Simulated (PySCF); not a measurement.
Structure problem from calculated spectra and properties.

Formula: C5H13ClOSi2.

* NMR, other nuclei: isotropic shieldings of nuclei other than C and H, by class: 338 (1 O), 370 (1 Si), 384 (1 Si), 996 (1 Cl) ppm [GIAO PBE0/pcSseg-1]
* Dipole: 2.70 D [PBE0/pcSseg-1]
* 1H NMR: chemical shifts (computed TMS as zero) by class: 6.56 (1 H), 5.21 (2 H), 5.10 (2 H), 3.78 (3 H), 2.48 (2 H), 1.16 (3 H) ppm [GIAO PBE0/pcSseg-1]
* 13C NMR: chemical shifts (computed TMS as zero) by class: 176.7 (1 C), 146.1 (1 C), 53.4 (1 C), 35.5 (1 C), 18.2 (1 C) ppm [GIAO PBE0/pcSseg-1]
* Rotational structure: rotational constants A, B, C: 1.963, 0.424, 0.377 GHz [GFN2-xTB]

Gas-phase values; electronic properties from PySCF, density fitting. Levels stand in brackets. One conformer (not necessarily the lowest) at the GFN2-xTB geometry, without solvent, vibrations or thermal averaging. NMR values are class means; diastereotopic atoms form classes of their own.

**Question.** Propose a structure and show how it fits.

**Answer.** Numbering: `[CH3:1][CH2:2]/[C:3](=[CH:4]\[SiH2:5][O:6][CH3:7])[SiH2:8][Cl:9]`. Its formula, C5H13ClOSi2, gives 1 degree of unsaturation: 0 rings and 1 π bond in the structure found. 5 carbons fall into 5 classes; from least to most shielded: fully substituted alkene carbon [C3] (176.7 ppm), alkene CH carbon [C4] (146.1 ppm), methoxy carbon [C7] (53.4 ppm), allylic carbon [C2] (35.5 ppm), methyl carbon [C1] (18.2 ppm). Hydrogen classes from least to most shielded: 1 H on an alkene CH carbon, C4 (6.56 ppm), 2 H on a chlorine-bound silicon, Si8 (5.21 ppm), 2 H on an oxygen-bound silicon, Si5 (5.10 ppm), 3 H on a methoxy carbon, C7 (3.78 ppm), 2 H on an allylic carbon, C2 (2.48 ppm), 3 H on a methyl carbon, C1 (1.16 ppm). The other shieldings belong to: 338 ppm, silyl ether oxygen [O6]; 370 ppm, chlorine-bound silicon [Si8]; 384 ppm, oxygen-bound silicon [Si5]; 996 ppm, silicon-bound chlorine [Cl9]. The optimised geometry has point group C1 and is an asymmetric top. Structure: `CC/C(=C\[SiH2]OC)[SiH2]Cl`. Computed isomers that give other values at the same levels: `C=C(Cl)[SiH2]OC[SiH](C)C` (13C chemical shifts (computed TMS as zero) by class: 149.3 (1 C), 135.9 (1 C), 57.1 (1 C), -5.7 (2 C) ppm); `[SiH3]O[Si@H](Cl)CC1CCC1` (13C chemical shifts (computed TMS as zero) by class: 32.8 (1 C), 32.5 (1 C), 31.0 (1 C), 30.9 (1 C), 17.9 (1 C) ppm); `C=C(Cl)CO[SiH2][SiH](C)C` (13C chemical shifts (computed TMS as zero) by class: 151.3 (1 C), 117.0 (1 C), 72.6 (1 C), -4.9 (2 C) ppm). The assignments are read from this structure; whether some other isomer fits the data as well wasn't checked.

The values belong to the conformer `[CH3:1][CH2:2]/[C:3](=[CH:4]\[SiH2:5][O:6][CH3:7])[SiH2:8][Cl:9]`: C1–C2–C3–C4 95°, C3–C4–Si5–O6 -61°, C4–Si5–O6–C7 180°, C2–C3–Si8–Cl9 -92°.

Time and hardware: 4 timed runs behind this (PBE0/pcSseg-1 NMR shielding; inputs of 22 atoms) took 92 s to 2.3 min of wall time each, on one thread of Arm Neoverse N1 or Intel Xeon at 2.7 GHz. The hosts were shared with other jobs, which can slow a run.
